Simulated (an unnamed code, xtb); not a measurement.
Bond length: GFN2-xTB against PBE0 for 16 species with Si–H bonds (Å; each level at its own relaxed geometries; xtb for GFN2-xTB; the unnamed code for the rest; where no basis is named, def2-TZVP; DFT functionals carry a dispersion term only where D3 is named).

| species | quantity | GFN2-xTB |
|---|---|---|
| FH3O2Si2, F[SiH]1O[SiH2]O1 (Cs), singlet | mean Si–H bond | 1.439 |
| H4OSi3, bonds 4 H–Si, 2 O–Si, 2 Si–Si (C1), singlet | mean Si–H bond | 1.474 |
| H6O2Si3 (SMILES O1[SiH2]O[SiH2][SiH2]1), singlet | mean Si–H bond | 1.460 |
| neopentasilane (SMILES [SiH3][Si]([SiH3])([SiH3])[SiH3]), singlet | mean Si–H bond | 1.465 |
| Cl2H6Si3 (SMILES [SiH3][Si]([SiH3])(Cl)Cl), singlet | mean Si–H bond | 1.465 |
| H6S2Si2 (SMILES [SiH3]S[SiH2]S), singlet | mean Si–H bond | 1.453 |
| H6O3Si3 (SMILES O1[SiH2]O[SiH2]O[SiH2]1), singlet | mean Si–H bond | 1.454 |
| CH6F2Si2 (SMILES F[SiH](F)C[SiH3]), singlet | mean Si–H bond | 1.459 |
| Cl2H2O2Si2 (SMILES Cl[Si@H]1O[Si@H](Cl)O1), singlet | mean Si–H bond | 1.438 |
| H4Si4, [SiH3][Si]1=[Si]=[SiH]1 (Cs), singlet | mean Si–H bond | 1.480 |
| CH4F2Si (SMILES C[SiH](F)F), singlet | mean Si–H bond | 1.443 |
| S(SiH3)2, singlet | mean Si–H bond | 1.456 |
| C2H7ClSi (SMILES CC[SiH2]Cl), singlet | mean Si–H bond | 1.462 |
| [H6NSi2]+, singlet | mean Si–H bond | 1.454 |
| GeH2Si2, [SiH]1=[Ge]=[SiH]1 (C2v), singlet | mean Si–H bond | 1.478 |
| H4SSi2, [SiH2]1[SiH2]S1 (C2v), singlet | mean Si–H bond | 1.454 |

Predict the sign and size of the difference between GFN2-xTB and PBE0 for these rows.

Over these rows GFN2-xTB lies above PBE0 in 0 and below it in 16. Mean signed difference -0.024 Å (median -0.024), mean absolute 0.024 Å. Range: -0.036 (FH3O2Si2, F[SiH]1O[SiH2]O1 (Cs), singlet) to -0.007 (H4Si4, [SiH3][Si]1=[Si]=[SiH]1 (Cs), singlet); nearest: H4Si4, [SiH3][Si]1=[Si]=[SiH]1 (Cs), singlet.

```
species                                                                  quantity  GFN2-xTB    PBE   PBE0  GFN2-xTB − PBE0
-----------------------------------------------------------------  --------------  --------  -----  -----  ---------------
FH3O2Si2, F[SiH]1O[SiH2]O1 (Cs), singlet                           mean Si–H bond     1.439  1.485  1.474           -0.036
CH4F2Si (SMILES C[SiH](F)F), singlet                               mean Si–H bond     1.443  1.487  1.477           -0.033
Cl2H2O2Si2 (SMILES Cl[Si@H]1O[Si@H](Cl)O1), singlet                mean Si–H bond     1.438  1.479  1.468           -0.031
H6S2Si2 (SMILES [SiH3]S[SiH2]S), singlet                           mean Si–H bond     1.453  1.493  1.483           -0.030
S(SiH3)2, singlet                                                  mean Si–H bond     1.456  1.494  1.485           -0.029
H4SSi2, [SiH2]1[SiH2]S1 (C2v), singlet                             mean Si–H bond     1.454  1.492  1.482           -0.027
H6O3Si3 (SMILES O1[SiH2]O[SiH2]O[SiH2]1), singlet                  mean Si–H bond     1.454  1.490  1.480           -0.026
H6O2Si3 (SMILES O1[SiH2]O[SiH2][SiH2]1), singlet                   mean Si–H bond     1.460  1.495  1.485           -0.024
CH6F2Si2 (SMILES F[SiH](F)C[SiH3]), singlet                        mean Si–H bond     1.459  1.492  1.483           -0.024
neopentasilane (SMILES [SiH3][Si]([SiH3])([SiH3])[SiH3]), singlet  mean Si–H bond     1.465  1.497  1.488           -0.023
C2H7ClSi (SMILES CC[SiH2]Cl), singlet                              mean Si–H bond     1.462  1.494  1.484           -0.023
Cl2H6Si3 (SMILES [SiH3][Si]([SiH3])(Cl)Cl), singlet                mean Si–H bond     1.465  1.495  1.486           -0.021
[H6NSi2]+, singlet                                                 mean Si–H bond     1.454  1.483  1.473           -0.019
H4OSi3, bonds 4 H–Si, 2 O–Si, 2 Si–Si (C1), singlet                mean Si–H bond     1.474  1.499  1.489           -0.015
GeH2Si2, [SiH]1=[Ge]=[SiH]1 (C2v), singlet                         mean Si–H bond     1.478  1.505  1.491           -0.014
H4Si4, [SiH3][Si]1=[Si]=[SiH]1 (Cs), singlet                       mean Si–H bond     1.480  1.498  1.487           -0.007
```

PBE0 is itself an approximate functional, so these are differences between two approximations. How the rows were picked: each rests on the lowest structure that PBE0 found for a species, here main-group singlets alone whose bonds of this kind lie within 0.06 Å of each other, and only if it has the bonds drawn (isomer and cluster sets apart). 59 such values of this class stand on points that pass the checks (modes over 15 cm⁻¹, clear bonding, no singlet with degenerate open orbitals and, where defined, T1 under 0.022 for singlets or 0.03 for open shells and <S²> within 0.1 of the pure value); species with a large T1 in CCSD(T) are not taken. For 27 of them GFN2-xTB reaches like points (same bonds, angles within 12°, torsions within 30°, angle sums at three-coordinate atoms within 8°) that pass too; the other 32 are left out, so the spread may be understated. These 16, one a species, are a random draw from those not tabulated elsewhere. Differences are taken before rounding.
